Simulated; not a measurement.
Results of a calculation; reference values are marked as such.
Question: The table gives one normalised radial function P(r) = r R(r) of Hs13+ in [Rn] 5f9 (r in bohr). Level of theory: non-relativistic Kohn-Sham, PBEsol, spin-polarised, spherical densities, point nucleus; open shells are filled with parallel spins first (spin-orbit coupling, left out, can overturn this in heavy ions); relativity is left out, which matters for an element this heavy (a radial shooting solver on a logarithmic mesh with Libxc functionals).

r,P
0.001475,0.0000
0.001967,0.0000
0.002624,0.0000
0.0035,0.0000
0.004668,0.0000
0.006225,0.0001
0.008303,0.0002
0.01107,0.0006
0.01477,0.0016
0.0197,0.0046
0.02628,0.0123
0.03505,0.0312
0.04674,0.0743
0.06234,0.1621
0.08315,0.3161
0.1109,0.5325
0.1479,0.7357
0.1973,0.7546
0.2631,0.4058
0.3509,-0.3030
0.4681,-1.0388
0.6243,-1.3503
0.8327,-1.1093
1.111,-0.6147
1.481,-0.2189
1.976,-0.0441
2.635,-0.0042
3.514,-0.0001

Which n and l does it have? It may be an empty orbital.

Answer: n = 5, l = 3: the number of nodes gives n - l - 1 = 1, the rise at small r (about r^(l+1)) gives l, and the extent must fit the shell. The curve is that of 5f down; the table hardly tells the two spins apart. 5f down: eigenvalue -295.22 eV, 1 radial node at r = 0.314 bohr, <r> = 0.703 bohr, 90 % of the charge inside 1.04 bohr.

Time and hardware: the calculation behind this took 0.19 s (wall time) on one thread (processor not recorded).
